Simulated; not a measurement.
`[CH3][GeH]([F])[N]=C=O` + H–F → `[CH3][GeH]([F])[F]` + `N=C=O` at 700 K and 1 bar (ligand exchange at a Ge–N bond).

Calculated with an electronic-structure code (gas phase, PBE0-D4/def2-TZVP geometries, no zero-point term in ΔE). CCSD(T)/CBS is the MP2 limit (def2-TZVPP, def2-QZVPP) plus CCSD(T) − MP2 in def2-TZVPP, frozen cores. This one scheme is used for every species. For Ge outer-core shells are correlated without core-valence functions, which leaves a few kJ/mol of doubt a bond. Scalar relativity is left out up to krypton. One conformer a species, not always the lowest.

```
                 species  CCSD(T)/CBS energy (Eh)  H − E (kJ/mol)  S (J/(mol·K))
`[CH3][GeH]([F])[N]=C=O`              -2384.36410           241.5          507.3
                     H–F               -100.39570            45.2          198.5
    `[CH3][GeH]([F])[F]`              -2316.24489           193.0          418.9
                 `N=C=O`               -168.51995            89.3          283.6
```

H − E and S are ideal-gas, rigid-rotor, harmonic terms from PBE0-D4/def2-TZVP, for one conformer and one mirror image of each species. 1 Eh = 2625.50 kJ/mol, R = 8.31446 J/(mol·K).

By hand: ΔE, ΔH, ΔS and ΔG.

ΔE = (-2316.24489) + (-168.51995) − (-2384.36410) − (-100.39570) = -0.00504 Eh = -13.2 kJ/mol. Δ(H − E) = 193.0 + 89.3 − 241.5 − 45.2 = -4.4, so ΔH = -17.6 kJ/mol. ΔS = 418.9 + 283.6 − 507.3 − 198.5 = -3.3 J/(mol·K). ΔG = -17.6 − 700 × (-3.3)/1000 = -15.3 kJ/mol.

By hand: the equilibrium constant, and the temperature at which ΔG would vanish if ΔH and ΔS stayed fixed.

log₁₀ K = −ΔG/(RT ln 10) = 1.1. ΔG = 0 at ΔH/ΔS = 5333 K, far beyond where these terms or the molecules hold.

The number of gas molecules stays the same, so ΔS is small and ΔH decides. A doubt of 5 kJ/mol in ΔE shifts log₁₀ K by 0.4 here. Other conformers and mirror images would add mixing entropy, several J/(mol·K) or more a flexible species. Modes under 60 cm⁻¹, often nearly free rotors, make the harmonic entropy too high. These are equilibria of isolated gas molecules and say nothing of rates. Largest T1 diagnostic: 0.018 (customary marks: 0.02 for closed shells, 0.045 for open ones).

Wall times of runs on species here (2 to 10 atoms): PBE0-D4/def2-TZVPP single point (4 runs), 0.15 to 4 s each on 2 to 4 threads; CCSD(T)/def2-QZVPP single point (2 runs), 0.75 to 28 s each on 2 threads; PBE0-D4/def2-TZVP relaxation (4 runs), 0.76 s to 2.7 min each on 2 to 4 threads; MP2/def2-QZVPP single point (2 runs), 23 to 29 s each on 2 to 4 threads; PBE0-D4/def2-TZVP vibrational analysis (4 runs), 1.2 s to 3.3 min each on 2 to 4 threads; CCSD(T)/def2-TZVPP single point (4 runs), 0.25 s to 6.2 min each on 2 to 4 threads. The processor was Arm Neoverse V2 (where recorded). Some hosts were shared, so the times are rough. The program was a development build.
